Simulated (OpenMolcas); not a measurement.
## At VI: effect of the active space

```
Program             : OpenMolcas 26.06
Method              : CASSCF or its RAS form
Basis               : ANO-RCC-VQZP
Scalar Hamiltonian  : DKH2, point nucleus
Spin-orbit coupling : state interaction with AMFI integrals over the reference wave functions, term energies averaged over their components
```

A. 2 electrons in 4 orbitals (6s 6p); 2S+1 = 3 even, 3 roots; 2S+1 = 1 even, 7 roots; 2S+1 = 3 odd, 3 roots; 2S+1 = 1 odd, 3 roots; cost roughly 50 core-seconds
B. 2 electrons in 8 orbitals (6s 6p 7s 7p); 2S+1 = 3 even, 3 roots; 2S+1 = 1 even, 7 roots; 2S+1 = 3 odd, 3 roots; 2S+1 = 1 odd, 3 roots; cost of the order of 40 core-seconds
C. 2 electrons in 9 orbitals (RAS2 6s 6p; RAS3 6d, at most 2 electrons); 2S+1 = 3 even, 3 roots; 2S+1 = 1 even, 7 roots; 2S+1 = 3 odd, 3 roots; 2S+1 = 1 odd, 3 roots; cost of the order of 30 core-seconds

Energies in cm⁻¹ above 6s² ¹S₀.

| Level | A | B | C |
| --- | --- | --- | --- |
| 6s² ¹S₀ | 0.0 | 0.0 | 0.0 |
| 6s 6p ³P°₀ | 90173 | 90907 | 89486 |
| 6s 6p ³P°₁ | 97536 | 98245 | 96525 |
| 6s 6p ³P°₂ | 123818 | 124552 | 123067 |
| 6s 6p ¹P°₁ | 158310 | 158958 | 153793 |
| 6p² ³P₀ | 221376 | 225048 | 220222 |
| 6p² ³P₁ | 245248 | 245975 | 244368 |

Among A to C the level of the table that moves most is 6s 6p ¹P°₁, by 5200 cm-1 (lowest in C, highest in B).

Spin-orbit splittings of 6p shells tend to come out small when the coupling is added on scalar orbitals. The ¹D term of p² mixes with s d, which this space lacks (holds for A; B). Active for correlation alone: 7p 7s; no level in the range computed is led by a configuration that fills them, so any true level of that kind is missing (holds for B). Configurations are named by rounded mean occupations; where the s occupation lies near a half they are strongly mixed, a name can repeat and a true partner stay unpaired (holds for C). Active for correlation alone: 6d; no level in the range computed is led by a configuration that fills it, so any true level of that kind is missing (holds for C). Some terms mix strongly with configurations of 6d, whose occupation reaches 0.36 (6p² ¹D) (holds for C). Only configurations of the active space appear. The table leaves out levels that lie high or whose names do not pair safely across all columns.

° marks odd parity.
